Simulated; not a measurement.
Results at the PBE0-D4/def2-TZVP geometry: LUMO energy (B3LYP/def2-TZVPP) -0.65 eV; HOMO energy (ωB97M-V/def2-TZVPP) -9.95 eV; HOMO–LUMO gap (PBE0/def2-TZVPP) 7.33 eV.

Question: Which molecule gave them?
A. `B1C=CC1`
B. `BC1=CC1`
C. `CB1C=C1`
D. `[SiH3][O][Al]([Cl])[GaH2]`

Answer: A. The others give `[SiH3][O][Al]([Cl])[GaH2]`: -2.64, -9.59, 5.20; `BC1=CC1`: -0.30, -10.06, 7.77; `CB1C=C1`: -0.32, -9.81, 7.48.

B3LYP here is the variant with VWN-RPA as its local correlation; programs differ in this.

Wall-clock times of runs on species here: PBE0-D4/def2-TZVP vibrational analysis (4 runs), 60 s to 2.4 min each. They ran on 2 to 4 threads of various Arm Neoverse and Intel Xeon processors. Shared hosts; development build.
